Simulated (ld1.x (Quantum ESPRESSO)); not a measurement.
**N TM: all-electron and pseudo phase curves**

```
Element                 : nitrogen
Generator               : ld1.x (Quantum ESPRESSO) 7.5
Type                    : norm-conserving Troullier–Martins (Kleinman–Bylander form)
Functional              : revPBE
Relativity              : fully relativistic
Frozen core             : [He]
Valence charge          : 5
Reference configuration : 2s2 2p3
Partial waves           : 2s (bound): rc 0.70 bohr; 2p (bound): rc 2.00 bohr; 3d channel at 0.05 Ry: rc 1.65 bohr
Local potential         : all-electron potential smoothed inside 0.80 bohr (lloc = -2)
Core correction         : a·sin(br)/r model core inside 0.30 bohr
```

Open shells are filled in proportion to 2j + 1 (rel_dist='average').

The phase is arctan(r·u′/u) with u = r·R(r), unwrapped; energies in Ry, scanned from -3 to 5 Ry. A pole is an energy at which the radial function vanishes at the test radius. The pseudo phase is shifted by a multiple of π to meet the all-electron one at the reference energy, and phase errors are pseudo minus all-electron; the curves can meet again beyond the range given. Levels narrower than the energy grid can be missing from the lists of poles.

| channel | radius (bohr) | reference energy (Ry) | poles, all-electron | poles, pseudo | unbroken range about the reference energy with phases within 0.05 rad | phase error 1 Ry above the reference energy (rad) |
| --- | --- | --- | --- | --- | --- | --- |
| s | 2.19 | -1.37 | -0.89 | -0.90 | below 2.4 | -0.000 |
| p1/2 | 2.19 | -0.52 | 0.02 | 0.02 | below 1.8 | +0.006 |
| p3/2 | 2.19 | -0.52 | 0.02 | 0.03 | below 1.8 | +0.006 |
| d3/2 | 2.19 | 0.05 | 4.48 | 4.49 | the whole range | +0.000 |
| d5/2 | 2.19 | 0.05 | 4.48 | 4.49 | the whole range | +0.000 |

Phases in the p1/2 channel:

| E (Ry) | all-electron | pseudo |
| --- | --- | --- |
| -3.00 | 1.288 | 1.288 |
| -2.76 | 1.272 | 1.273 |
| -2.52 | 1.254 | 1.255 |
| -2.28 | 1.231 | 1.232 |
| -2.04 | 1.201 | 1.202 |
| -1.80 | 1.161 | 1.162 |
| -1.56 | 1.103 | 1.105 |
| -1.32 | 1.008 | 1.011 |
| -1.08 | 0.826 | 0.829 |
| -0.84 | 0.364 | 0.368 |
| -0.60 | -0.642 | -0.642 |
| -0.36 | -1.260 | -1.259 |
| -0.12 | -1.495 | -1.493 |
| 0.12 | -1.615 | -1.611 |
| 0.36 | -1.693 | -1.688 |
| 0.60 | -1.754 | -1.746 |
| 0.84 | -1.809 | -1.798 |
| 1.08 | -1.864 | -1.849 |
| 1.32 | -1.925 | -1.903 |
| 1.56 | -1.998 | -1.965 |
| 1.80 | -2.091 | -2.041 |
| 2.04 | -2.221 | -2.139 |
| 2.28 | -2.412 | -2.276 |
| 2.52 | -2.704 | -2.474 |
| 2.76 | -3.114 | -2.763 |
| 3.00 | -3.553 | -3.147 |
| 3.24 | -3.894 | -3.544 |
| 3.48 | -4.118 | -3.858 |
| 3.72 | -4.265 | -4.074 |
| 3.96 | -4.366 | -4.221 |
| 4.20 | -4.439 | -4.323 |
| 4.44 | -4.494 | -4.398 |
| 4.68 | -4.537 | -4.454 |
| 4.92 | -4.572 | -4.499 |

Time and hardware: the calculation behind this took 1 s of wall time on one thread (processor not recorded).
